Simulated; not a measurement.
Two isomers of C2H8BFSi: A = `CB(C)[SiH2]F`, B = `B[SiH](F)CC`.

Calculated with an electronic-structure code (gas phase, PBE0-D4/def2-TZVP geometries, no zero-point term in ΔE). CCSD(T)/CBS adds triple-zeta CCSD(T) − MP2 to the extrapolated MP2 energy (def2 sets, frozen cores). DFT in def2-TZVPP. B3LYP here is the variant with VWN-RPA as its local correlation; programs differ in this. Each species was taken in one conformer, which may not be the lowest.

A:

```xyz
13

C     0.910    1.259    0.607
B     0.140   -0.008    0.128
C     0.458   -1.417    0.722
Si   -1.311    0.126   -1.272
F    -1.414    1.602   -1.913
H     0.253    1.717    1.365
H     1.860    1.051    1.106
H     1.046    2.030   -0.154
H     0.851   -1.383    1.742
H    -0.342   -2.159    0.663
H     1.279   -1.805    0.096
H    -1.082   -0.822   -2.401
H    -2.648   -0.191   -0.691
```

B:

```xyz
13

B     2.3868    0.4401    0.8789
Si    0.3969    0.1997    0.8906
F    -0.0662   -0.9883    1.8785
C    -0.2917   -0.1663   -0.8116
C    -1.8058   -0.3671   -0.8228
H     2.8617    1.2986    0.1916
H     3.1426   -0.2235    1.5244
H    -0.2340    1.4466    1.4214
H    -0.0054    0.6678   -1.4633
H     0.2133   -1.0511   -1.2146
H    -2.1714   -0.5854   -1.8294
H    -2.1000   -1.1965   -0.1762
H    -2.3268    0.5255   -0.4674
```

Which is lower in electronic energy at CCSD(T)/CBS, and by how much? (An estimate is asked.)

Computed: A, by 66.6 kJ/mol.

Give E(B) − E(A) in kJ/mol with MP2/def2-TZVPP, B3LYP-D4, PBE-D4, HF/def2-TZVPP, B3LYP, ωB97M-V, PBE0-D4. (Best estimate.)

The program gave: MP2/def2-TZVPP 67.3, B3LYP-D4 71.8, PBE-D4 77.5, HF/def2-TZVPP 58.1, B3LYP 71.9, ωB97M-V 70.4, PBE0-D4 74.2. None reverses the order clearly.

Largest T1 diagnostic: 0.011.

From PBE to PBE0 (25 % exact exchange), in def2-TZVPP and without D4, E(B) − E(A) moves by −3.4 kJ/mol. In def2-TZVPP, CCSD(T) changes the Hartree–Fock value by +7.6 kJ/mol (the triples alone add +1.2 kJ/mol) and MP2 changes it by +9.2 kJ/mol.

Wall times of runs on species here (13 atoms): PBE-D4/def2-TZVPP single point (2 runs), 2.3 to 2.5 s each; PBE0-D4/def2-TZVPP single point (2 runs), 2.5 to 2.7 s each; B97M-V/def2-TZVPP single point, 6 s; wB97M-V/def2-TZVPP single point (2 runs), 8.5 to 11 s each; PBE0-D4/def2-TZVP vibrational analysis, 2.1 min; CCSD(T)/def2-TZVPP single point (2 runs), 2 to 3.1 min each. They ran on 4 threads of Arm Neoverse V2 or Intel Xeon Platinum 8488C. The hosts were shared, so the times are rough. The program was a development build.
